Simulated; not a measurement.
Results of a calculation; reference values are marked as such.
All-electron atom: Cf IV in [Rn] 5f8 7p1 (not the ground configuration). Level of theory: Dirac Kohn-Sham, PBE, spin-unpolarised, spherical densities, finite nucleus; open shells fill j = l - 1/2 first; Fermi nuclear charge, rms radius 5.84 fm (estimated from 0.836 A^(1/3) + 0.57 fm) (a radial shooting solver on a logarithmic mesh with Libxc functionals).

Radial electron density D(r) = 4 pi r^2 rho(r):

```
   r/bohr * D(r) (the largest magnitude, 192, reaches the edge; | marks zero)
 0.002039 |                    *
 0.002299 |                      *
 0.002613 |                         *
  0.00297 |                            *
 0.003349 |                               *
 0.003806 |                                  *
 0.004326 |                                     *
 0.004916 |                                        *
 0.005543 |                                          *
   0.0063 |                                           *
  0.00716 |                                            *
 0.008073 |                                            *
 0.009176 |                                            *
  0.01043 |                                          *
  0.01176 |                                         *
  0.01336 |                                        *
  0.01519 |                                      *
  0.01713 |                                      *
  0.01946 |                                       *
  0.02212 |                                          *
  0.02514 |                                             *
  0.02835 |                                                 *
  0.03222 |                                                    *
  0.03662 |                                                      *
  0.04129 |                                                      *
  0.04693 |                                                   *
  0.05333 |                                                *
  0.06013 |                                             *
  0.06834 |                                            *
  0.07768 |                                              *
  0.08828 |                                                 *
  0.09954 |                                                     *
   0.1131 |                                                     *
   0.1286 |                                                 *
    0.145 |                                           *
   0.1648 |                                     *
   0.1873 |                                  *
   0.2111 |                                   *
     0.24 |                                      *
   0.2727 |                                       *
     0.31 |                                   *
   0.3495 |                            *
   0.3972 |                     *
   0.4515 |               *
   0.5091 |             *
   0.5786 |             *
   0.6576 |            *
   0.7414 |           *
   0.8427 |         *
   0.9577 |       *
     1.08 |     *
    1.227 |    *
    1.395 |   *
    1.585 |  *
    1.787 | *
    2.032 |*
    2.309 |*
    2.603 *
    2.959 *
    3.363 *
    3.792 *
    4.309 *
    4.898 *
    5.567 *
    6.276 *
    7.133 *
    8.108 *
```

D(r) has 4 maxima, at r = 0.00782, 0.0384, 0.108, 0.262 bohr, and minima at 0.0165, 0.0673, 0.189 bohr, inside which lie 2.10, 10.78, 30.18 electrons.

The calculation behind this took 0.4 s of wall time on one thread (processor not recorded).
